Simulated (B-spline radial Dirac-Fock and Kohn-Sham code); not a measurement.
# Kohn-Sham estimates against Dirac-Fock for the levels of Ac¹²⁺

System: the Ac¹²⁺ ion, configuration [Xe] 4f14 5d9.

The density-functional columns are spherical, spin-unpolarised Dirac-Kohn-Sham results without Breit or QED terms: −ε is minus the orbital energy of the initial state and ΔSCF the difference of two total energies. The reference in the last column comes from multi-electron Dirac-Fock with separately optimised hole states, Breit and Lamb-shift corrections added in first order. All numbers are from a radial finite-basis atomic code, in eV; a selection of levels is shown. For the 1s level of heavy atoms much of the gap between ΔSCF and the reference is the Breit and QED part, -655.1 eV here; for other levels the error of the functional can be larger.

| level | LDA −ε | LDA ΔSCF | Dirac-Fock |
| --- | --- | --- | --- |
| 1s | 106862.0 | 107597.8 | 106948.9 |
| 2s | 19858.9 | 20004.3 | 20047.0 |
| 2p1/2 | 19156.8 | 19345.0 | 19277.2 |
| 2p3/2 | 15910.4 | 16060.6 | 16065.1 |
| 3s | 5086.3 | 5134.5 | 5202.0 |
| 3p1/2 | 4763.0 | 4814.8 | 4855.5 |
| 3p3/2 | 4021.8 | 4067.4 | 4115.2 |
| 3d3/2 | 3495.4 | 3549.4 | 3564.7 |
| 4s | 1396.8 | 1421.5 | 1466.4 |
| 4p1/2 | 1252.0 | 1276.8 | 1311.6 |
| 4p3/2 | 1061.6 | 1084.6 | 1120.0 |
| 4d3/2 | 826.8 | 849.9 | 871.0 |
| 4f5/2 | 483.4 | 506.5 | 506.8 |
| 4f7/2 | 474.5 | 497.4 | 498.2 |
| 5s | 435.5 | 450.0 | 461.6 |
| 5p1/2 | 380.0 | 394.2 | 400.5 |
| 5p3/2 | 335.4 | 348.6 | 356.3 |
| 5d | 248.4 | 260.4 | 259.2 |

Values without a named source are computed, but for edge energies of neutral atoms, which are taken from tables.
